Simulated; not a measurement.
Reactions of CH₅NOSSi, SMILES `N=C(S)[SiH2]O`.

Calculated with an electronic-structure code (gas phase, PBE0-D4/def2-TZVP geometries, no zero-point term in ΔE). CCSD(T)/CBS is the MP2 limit (def2-TZVPP, def2-QZVPP) plus CCSD(T) − MP2 in def2-TZVPP, frozen cores. This one scheme is used for every species. Double bonds are as drawn, so ΔE can hold a change between cis and trans. def2 core potentials past Kr. For Br, Ge, Se, Te outer-core shells are correlated without core-valence functions, which leaves a few kJ/mol of doubt a bond. Scalar relativity is left out up to krypton. Each species was taken in one conformer, which may not be the lowest.

| reaction | HF/CBS(def2) (kJ/mol) | CCSD(T)/CBS(def2) (kJ/mol) |
| --- | --- | --- |
| `N=C(S)[SiH2]O` + `NBO` → `OBN[SiH2]O` + `N=CS` | -64 | -48 |
| `N=C(S)[SiH2]O` + `O[SiH](F)[SeH]` → `N=C([SiH3])S` + `O[Si](O)(F)[SeH]` | -10 | -8 |
| `N=C(S)[SiH2]O` + `OCS` → `O[SiH2]OCS` + `N=CS` | -133 | -116 |
| `N=C(S)[SiH2]O` + H₂Te → `N=C(S)[TeH]` + `O[SiH3]` | 45 | 38 |
| `N=C(S)[SiH2]O` + `[OH][GeH3]` → `O[SiH2][O][GeH3]` + `N=CS` | -150 | -121 |
| `N=C(S)[SiH2]O` + `CNC` → `CN(C)[SiH2]O` + `N=CS` | -68 | -59 |
| `N=C(S)[SiH2]O` + `C[NH][GeH3]` → `C[N]([GeH3])[SiH2]O` + `N=CS` | -78 | -70 |
| `N=C(S)[SiH2]O` + `OC[SiH2]Br` → `O[SiH2][SiH2]Br` + `N=C(S)CO` | 9 | 11 |
| `N=C(S)[SiH2]O` + `O/C([TeH])=C\S` → `O[SiH2]/C(O)=C/S` + `N=C(S)[TeH]` | -11 | -2 |
| `N=C(S)[SiH2]O` + `[CH3][Al]([OH])[SH]` → `[CH3][Al]([OH])[SiH2]O` + `N=C(S)S` | 190 | 181 |

Largest T1 diagnostic: 0.014, for `N=C([SiH3])S`.

Wall-clock times of runs on species here (3 to 14 atoms): PBE0-D4/def2-TZVPP single point (26 runs), 0.25 to 6 s each on 2 to 4 threads, plus one NVIDIA H100 GPU for 2 of the runs; PBE0-D4/def2-TZVP vibrational analysis (18 runs), 1.5 s to 4 min each on 2 to 4 threads. They ran on various AMD EPYC, Arm Neoverse and Intel Xeon processors (where recorded). Some hosts and some GPUs were shared, so the times are rough. The program was a development build.
